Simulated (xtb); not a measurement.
Intended: C6H18NSi, charge +1, singlet, at a GFN2-xTB geometry, xtb with GFN2-xTB with ALPB(water).

Input for xtb:
```
$ xtb mol.xyz --gfn 2 --chrg 1 --uhf 0 --alpb water --iterations 3 --json

# file mol.xyz
26

C     -2.44158447    -0.47259998    -0.84144908
C     -1.38377505     0.42128854    -0.20783463
C     -1.73863077     0.73716648     1.23735969
N     -0.03310401    -0.22980527    -0.36168150
Si     0.45371572    -1.41503465     1.02917220
C      1.01927492     0.72867460    -0.84438929
C      2.24028155    -0.02599562    -1.35083361
C      1.41401906     1.74508257     0.21320984
H     -2.51594642    -1.42669558    -0.32556153
H     -2.22926365    -0.65454190    -1.89371515
H     -3.41231782     0.01209833    -0.78351925
H     -1.34826911     1.36166465    -0.76867485
H     -0.96095528     1.30642068     1.73599187
H     -1.94130553    -0.16588165     1.80803622
H     -2.64395264     1.33976029     1.24706630
H     -0.15384152    -0.86414291    -1.15599135
H      0.78441183    -0.58117691     2.16992428
H      1.55508762    -2.16694785     0.44665064
H     -0.74176644    -2.23455858     1.16638405
H      0.57543820     1.26319539    -1.69410042
H      2.83759342    -0.41669568    -0.53146549
H      2.86826675     0.65667093    -1.91753761
H      1.96260827    -0.84267222    -2.01428777
H      2.15213112     2.41998132    -0.21254861
H      0.56953383     2.34730385     0.53387949
H      1.86474402     1.26364066     1.07645148
```

Output, abridged:

```
          :  Broyden damping             0.4000000          :
          :  net charge                          1          :
          :  unpaired electrons                  0          :
ERROR STOP

Error termination. Backtrace:
          ...................................................

 iter      E             dE          RMSdq      gap      omega  full diag
   1    -26.6182588 -0.266183E+02  0.383E+00    6.57       0.0  T
   2    -26.7372535 -0.118995E+00  0.298E+00    5.62       1.0  T
   3    -26.7404638 -0.321029E-02  0.193E+00    5.59       1.0  T

   *** convergence criteria cannot be satisfied within 3 iterations ***

         #    Occupation            Energy/Eh            Energy/eV
      -------------------------------------------------------------
         1        2.0000           -0.7895067             -21.4836
       ...           ...                  ...                  ...
        19        2.0000           -0.4698336             -12.7848
        20        2.0000           -0.4642819             -12.6338
        21        2.0000           -0.4621913             -12.5769
        22        2.0000           -0.4575019             -12.4493
        23        2.0000           -0.4553477             -12.3906
        24        2.0000           -0.4480845             -12.1930
        25        2.0000           -0.4458239             -12.1315 (HOMO)
        26                         -0.2405368              -6.5453 (LUMO)
        27                         -0.2158351              -5.8732
        28                         -0.2073510              -5.6423
        29                         -0.1290654              -3.5120
        30                         -0.1227403              -3.3399
       ...                                ...                  ...
        55                          0.7118793              19.3712
      -------------------------------------------------------------
                  HL-Gap            0.2052870 Eh            5.5861 eV
             Fermi-level           -0.3431803 Eh           -9.3384 eV

########################################################################
[ERROR] Program stopped due to fatal error
-3- Single point calculation terminated
-2- xtb_calculator_singlepoint: Electronic structure method terminated
-1- scf: Self consistent charge iterator did not converge
########################################################################

abnormal termination of xtb
```

Q: Why isn't this the intended calculation, and what should change?

A: --iterations 3 is too few SCF cycles. The run doesn't converge: `-1- scf: Self consistent charge iterator did not converge`. Mend: leave the default.
```diff
-$ xtb mol.xyz --gfn 2 --chrg 1 --uhf 0 --alpb water --iterations 3 --json
+$ xtb mol.xyz --gfn 2 --chrg 1 --uhf 0 --alpb water --json
```
The mended run converges to -26.37895 Eh.
